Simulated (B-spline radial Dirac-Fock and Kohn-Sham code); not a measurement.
Ac: photoemission with 40.3 eV photons

System: the free actinium atom, configuration 1s2 2s2 2p6 3s2 3p6 3d10 4s2 4p6 4d10 4f14 5s2 5p6 5d10 6s2 6p6 6d1 7s2.

The run's input, task.json:

```json
{"items": [{
  "Z": 89,
  "q": 0,
  "cfg": [[1, 0, 2], [2, 0, 2], [2, 1, 6], [3, 0, 2], [3, 1, 6], [3, 2, 10], [4, 0, 2], [4, 1, 6], [4, 2, 10], [4, 3, 14], [5, 0, 2], [5, 1, 6], [5, 2, 10], [6, 0, 2], [6, 1, 6], [6, 2, 1], [7, 0, 2]],
  "A": 227,
  "rrms": 5.6697,
  "do": ["binding", "quiet", "photo"],
  "hv": [40.3, 62.7, 65.1, 91.9, 191.0, 237.0, 304.0, 368.0, 384.0, 403.0, 474.0, 515.0, 574.0, 653.0, 3890.0, 4520.0, 6090.0, 6550.0, 15000.0, 27500.0, 82900.0, 91500.0, 93400.0, 154000.0]
}]}
```

Launch: `python xray_run.py task.json out`

Level of theory: the independent-particle Dirac-Slater model, thresholds from Dirac-Fock; an atomic code on a B-spline grid. The asymmetry parameter β is from the dipole term alone. Kinetic energies are from the vacuum level. Open shells are spread statistically over j, without multiplet splitting.

```tsv
subshell	electrons	binding (eV)	kinetic (eV)	σ (kb)	β
6p1/2	2	29.22	11.08	3370	1.92
6p3/2	4	22.20	18.10	2620	1.91
6d3/2	0.4	4.39	35.91	226	1.03
6d5/2	0.6	4.20	36.10	279	1.27
7s	2	4.93	35.37	26.7	-0.70
```

Branching ratios of the spin-orbit partners (statistical value in brackets): 6p 0.78 (2.00), 6d 1.23 (1.50).

At such low photon energies correlation between channels can change these cross sections by tens of per cent.

Run: 8.9 s of CPU time on 1 thread of AMD EPYC 7R43 64-Core Processor (shared host), peak memory 0.51 GiB.

Values without a named source are computed, but for edge energies of neutral atoms, which are taken from tables.
